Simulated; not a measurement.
Reaction (redistribution): `C[Se][InH2]` + `[F][GaH][SiH3]` → `[SiH3][InH2]` + `C[Se][GaH][F]`

Computed with an electronic-structure code on PBE0-D4/def2-TZVP structures; ΔE is electronic, products minus reactants. CCSD(T)/CBS is the MP2 limit (def2-TZVPP, def2-QZVPP) plus CCSD(T) − MP2 in def2-TZVPP, frozen cores. DFT in def2-TZVPP. HSE06 is defined as in plane-wave codes. def2 core potentials past Kr. For Ga, In, Se outer-core shells are correlated without core-valence functions, which leaves a few kJ/mol of doubt a bond. Scalar relativity is left out up to krypton. Each species was taken in one conformer, which may not be the lowest.

`C[Se][InH2]`:

Z-matrix (Å, degrees):
```
C
Se 1 1.963
H 1 1.088 2 110.8
H 1 1.088 2 108.3 3 -120.4
H 1 1.088 2 108.4 3 120.4
In 2 2.492 1 100.1 3 -0.6
H 6 1.719 2 113.9 1 0.1
H 6 1.712 2 117.1 1 -179.9
```

`[F][GaH][SiH3]`:

Cartesian coordinates in Å:
```
F -0.960 1.633 1.702
Ga -0.672 -0.022 1.160
Si 0.529 -0.123 -0.923
H -1.258 -1.082 2.151
H 1.875 0.485 -0.746
H 0.696 -1.529 -1.380
H -0.210 0.638 -1.964
```

`[SiH3][InH2]`:

```xyz
7

Si    0.957    0.573   -0.158
In   -1.230   -0.728    0.235
H     1.538    1.136    1.092
H     0.729    1.702   -1.104
H     1.981   -0.320   -0.772
H    -1.887   -0.964    1.816
H    -2.087   -1.400   -1.109
```

`C[Se][GaH][F]`:

```xyz
8

C     0.968    0.773   -0.706
Se    1.120   -0.391    0.869
Ga   -1.078   -1.034    1.013
F    -2.078   -0.315   -0.250
H     1.287    1.771   -0.416
H    -0.061    0.793   -1.057
H     1.623    0.377   -1.479
H    -1.781   -1.974    2.025
```

| level | ΔE (kJ/mol) | difference from CCSD(T)/CBS |
| --- | --- | --- |
| LDA (SPW92) | -3.2 | -3.8 |
| r2SCAN0-D4 | -4.7 | -5.3 |
| HSE06-D4 | -2.9 | -3.5 |
| BHLYP-D4 | -2.4 | -3.0 |
| ωB97M-V | -3.3 | -3.9 |
| B2PLYP | -1.2 | -1.8 |
| PBE-QIDH | -4.4 | -5.0 |
| MP2/def2-SVP | -6.4 | -7.0 |
| CCSD/def2-TZVPP | -4.5 | -5.1 |
| MP2/def2-QZVPP | -1.7 | -2.3 |
| CCSD(T)/CBS | 0.6 | 0 |

Largest T1 diagnostic among the species: 0.014.

Leaving LDA and LC-ωPBE aside and taking each functional with its dispersion term where it has one, the values, not all of them listed here, spread over 6.4 kJ/mol, from r2SCAN0-D4 to BLYP-D4. LDA lies −3.3 kJ/mol from PBE without D4. From BLYP to BHLYP (50 % exact exchange), in def2-TZVPP and without D4, ΔE moves by −5.0 kJ/mol. At CCSD(T), def2-SVP lies −7.1 kJ/mol from the extrapolated value and def2-TZVPP −4.9 kJ/mol.

CCSD(T)/CBS has its own doubt, a few kJ/mol and more with outer-core shells, so smaller differences from it don't rank the levels.

Wall-clock times of runs on species here (7 to 8 atoms): BLYP-D4/def2-TZVPP single point (4 runs), 1.1 to 11 s each; PBE0-D4/def2-TZVPP single point (4 runs), 1.1 to 14 s each; r2SCAN0-D4/def2-TZVPP single point (4 runs), 2.1 to 20 s each; wB97M-V/def2-TZVPP single point (4 runs), 5.5 to 40 s each; PBE0-D4/def2-TZVP relaxation (4 runs), 11 s to 6.5 min each; CCSD(T)/def2-TZVPP single point (4 runs), 17 s to 4 min each. They ran on 2 to 4 threads of AMD EPYC (where recorded). Some hosts were shared, and the program was a development build.
